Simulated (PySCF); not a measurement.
Species: C₂H₆O₂Si.
Bonds: C1–C2 (double), C2–O3, O3–Si4, Si4–O5. Hydrogens: H6, H7 on C1; H8 on C2; H9, H10 on Si4; H11 on O5.

The geometry is computed with GFN2-xTB (gas phase).

Question: Give the optimised bond lengths and angles.

Answer: 
```json
{"bond": "C1=C2", "length (Å)": "1.320", "order": "double"}
{"bond": "C2–O3", "length (Å)": "1.343", "order": "single"}
{"bond": "O3–Si4", "length (Å)": "1.619", "order": "single"}
{"bond": "Si4–O5", "length (Å)": "1.627", "order": "single"}
{"bond": "C1–H6", "length (Å)": "1.074", "order": "single"}
{"bond": "C1–H7", "length (Å)": "1.075", "order": "single"}
{"bond": "C2–H8", "length (Å)": "1.085", "order": "single"}
{"bond": "Si4–H9", "length (Å)": "1.463", "order": "single"}
{"bond": "Si4–H10", "length (Å)": "1.453", "order": "single"}
{"bond": "O5–H11", "length (Å)": "0.952", "order": "single"}
```

Orders are formal, as drawn. A selection of angles:
```json
{"angle": "C2–C1–H6", "degrees": "120.9"}
{"angle": "C2–C1–H7", "degrees": "121.2"}
{"angle": "H6–C1–H7", "degrees": "117.9"}
{"angle": "C1–C2–O3", "degrees": "126.5"}
{"angle": "C1–C2–H8", "degrees": "122.0"}
{"angle": "O3–C2–H8", "degrees": "111.5"}
{"angle": "C2–O3–Si4", "degrees": "134.4"}
{"angle": "O3–Si4–O5", "degrees": "108.4"}
{"angle": "O3–Si4–H9", "degrees": "112.1"}
{"angle": "O3–Si4–H10", "degrees": "100.0"}
{"angle": "O5–Si4–H9", "degrees": "109.1"}
{"angle": "O5–Si4–H10", "degrees": "112.4"}
{"angle": "H9–Si4–H10", "degrees": "114.5"}
{"angle": "Si4–O5–H11", "degrees": "121.9"}
```

Torsions: C1–C2–O3–Si4 0° (synperiplanar); C2–O3–Si4–O5 -60° (synclinal); H11–O5–Si4–O3 -175° (antiperiplanar). The mirror-image conformer, all signs reversed, is as good.

Si4 (oxygen-bound silicon) is distorted tetrahedral (angles from 100.0° to 114.5°). Of the pairs four or more bonds apart, Si4···H7 is among the closest relative to their van der Waals radii: 2.99 Å, 91 % of the sum of Bondi's values. O3 (silyl ether oxygen) is bent (angle 134.4°). O5 (silanol oxygen) is bent (angle 121.9°).

Point group: C1 (no symmetry element, even within 0.4 Å). No frequency check. The numbers are those of one conformer (C1–C2–O3–Si4 0°, C2–O3–Si4–O5 -60°, O3–Si4–O5–H -175°).

Timing: the TDDFT wB97X-D/def2-SVPD run behind this (11 atoms in its input) needed 13 s (wall time) on one thread (processor not recorded).
